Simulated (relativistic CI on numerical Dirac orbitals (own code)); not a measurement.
**Og103+: q coefficients and field-shift factors**

These numbers are calculated, not measured: Dirac-Coulomb-Breit CI, orbitals from a KLI potential per configuration, derivatives by finite differences, unscaled Slater integrals, QED left out (own radial code, finite nucleus).

Configuration list (outside the closed core [Ne]): 3s2 3p3, 3s2 3p2 3d, 3s 3p4, 3s2 3p 3d2, 3p5, 3s 3p3 3d, 3p3 3d2, 3s 3p2 3d2. Levels of other configurations are missing.

With x = (α/α₀)² − 1 an excitation energy changes as ω = ω₀ + qx; K = 2q/ω₀ is the relative enhancement. Terms are leading LS components, so labels can repeat. The field-shift factor is F = δν/δ⟨r²⟩ for the transition from the lowest level.

Lowest level 3s2 3p3 2P°_3/2.

```tsv
Level	ω₀ (cm⁻¹)	q (cm⁻¹)	K	F (GHz/fm²)
3s2 3p2 3d 2D_3/2	3476649	452100	0.26	1910
3s2 3p2 3d 2D_5/2	9227050	6.361e+06	1.38	4300
3s2 3p3 4S°_3/2	32659632	6.445e+07	3.95	-188000
3s2 3p3 2D°_5/2	32786936	6.434e+07	3.92	-189000
3s2 3p3 2P°_1/2	33037877	6.442e+07	3.9	-188000
3s 3p4 4P_5/2	35554450	6.254e+07	3.52	-647000
3s 3p4 2P_3/2	35891313	6.36e+07	3.54	-425000
3s 3p4 2S_1/2	35992447	6.312e+07	3.51	-531000
3s2 3p2 3d 4F_5/2	36022339	6.466e+07	3.59	-197000
3s2 3p2 3d 4D_1/2	36110270	6.452e+07	3.57	-242000
3s2 3p2 3d 4D_3/2	36117050	6.428e+07	3.56	-277000
3s2 3p2 3d 2G_7/2	36171630	6.465e+07	3.57	-186000
3s2 3p2 3d 2D_5/2	36735530	6.488e+07	3.53	-205000
```

At this charge energies of transitions that change n are usually good to better than 1 %, and those within a shell (Δn = 0) to a few per cent.
